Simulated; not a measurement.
A nudged elastic band was laid between two geometries of BFH$_{7}$NSi (11 atoms, charge 0, multiplicity 1).

These are results of RKS PBE-D4/6-31G*, not measurements.

```
movable images  : 9
climbing image  : yes
spring          : 5.0 eV/Å²
optimiser       : quadratic models (default)
start path      : through a guess of the saddle point
force threshold : 0.05 eV/Å
iteration limit : 60
end points      : relaxed
```

Image 0:

```xyz
11
Properties=species:S:1:pos:R:3
B 0.151 -0.314 0.062
F 0.199 0.788 0.927
H 1.247 -0.673 -0.371
H -0.750 -0.286 -0.766
N -0.293 -1.586 1.101
H -0.669 -2.363 0.542
Si 1.185 -2.076 2.055
H 1.952 -2.993 1.164
H 1.927 -0.841 2.415
H 0.746 -2.811 3.288
H -1.062 -1.236 1.689
```

Image 10:

```xyz
11
Properties=species:S:1:pos:R:3
B 0.197 -0.772 -0.373
F -0.566 0.417 2.403
H 1.172 -0.067 -0.343
H -0.635 -0.695 -1.242
N 0.011 -1.715 0.677
H -0.790 -2.349 0.590
Si 1.234 -2.139 1.916
H 1.916 -3.417 1.524
H 2.212 -1.018 1.970
H 0.552 -2.354 3.229
H -0.671 -0.282 1.758
```

(1) Which bonds break or form, and what moves?

(2) Give the energies along the band, and the barrier.

(3) What is the geometry of the highest image?

(4) What are the harmonic wavenumbers there?

Answers

(1) Bonds broken: B1–F2, N5–H11. Bonds formed: F2–H11. BFH7NSi becomes BH6NSi + FH.

(2) The run converged. The highest image is number 6 of 0 to 10, 112.7 kJ/mol above the first end and 18.1 kJ/mol above the last; the last end lies 94.6 kJ/mol above the first. A vibrational analysis at the climbing image gives one clearly imaginary mode, 371i cm⁻¹: a first-order saddle point. The orbitals stay closed-shell, which can raise the energy where a bond breaks towards radicals; this wasn't checked here.

| image | path coordinate (Å) | energy (kJ/mol) | B1–F2 (Å) | N5–H11 (Å) | F2–H11 (Å) |
| --- | --- | --- | --- | --- | --- |
| 0 | 0.00 | 0.0 | 1.40 | 1.03 | 2.50 |
| 1 | 0.43 | 0.7 | 1.40 | 1.03 | 2.41 |
| 2 | 0.86 | 2.1 | 1.40 | 1.03 | 2.34 |
| 3 | 1.29 | 3.7 | 1.40 | 1.03 | 2.25 |
| 4 | 1.73 | 12.6 | 1.42 | 1.04 | 1.94 |
| 5 | 2.16 | 62.5 | 1.55 | 1.14 | 1.44 |
| 6 | 2.59 | 112.7 | 1.82 | 1.52 | 1.05 |
| 7 | 3.14 | 102.3 | 2.40 | 1.88 | 0.96 |
| 8 | 3.69 | 99.4 | 2.68 | 1.92 | 0.96 |
| 9 | 4.24 | 96.5 | 2.89 | 1.91 | 0.96 |
| 10 | 4.79 | 94.6 | 3.11 | 1.92 | 0.96 |

(3) 
```xyz
11
Properties=species:S:1:pos:R:3:forces:R:3
B 0.133 -0.598 -0.051 0.01 -0.01 -0.01
F -0.648 0.688 0.966 0.00 0.00 0.00
H 1.264 -0.200 -0.167 0.00 0.00 0.00
H -0.594 -0.692 -1.006 0.00 0.00 0.01
N -0.109 -1.583 1.079 -0.01 0.01 -0.01
H -0.898 -2.220 0.928 0.00 0.00 0.01
Si 1.248 -2.256 2.006 0.00 -0.01 0.01
H 2.076 -3.220 1.207 0.00 0.01 0.00
H 2.099 -1.110 2.449 0.00 0.00 0.00
H 0.697 -2.983 3.197 0.00 0.00 0.00
H -0.634 -0.218 1.501 0.01 -0.01 0.00
```

(4) 371i, 105, 118, 219, 434, 573, 625, 678, 707, 773, 887, 905, 931, 945, 959, 1011, 1038, 1117, 1217, 1262, 2180, 2189, 2223, 2264, 2550, 2640, 3462 cm⁻¹.

The run took 7.6 min on 1 thread of Arm Neoverse V1, on a shared host, peak memory 0.12 GiB.
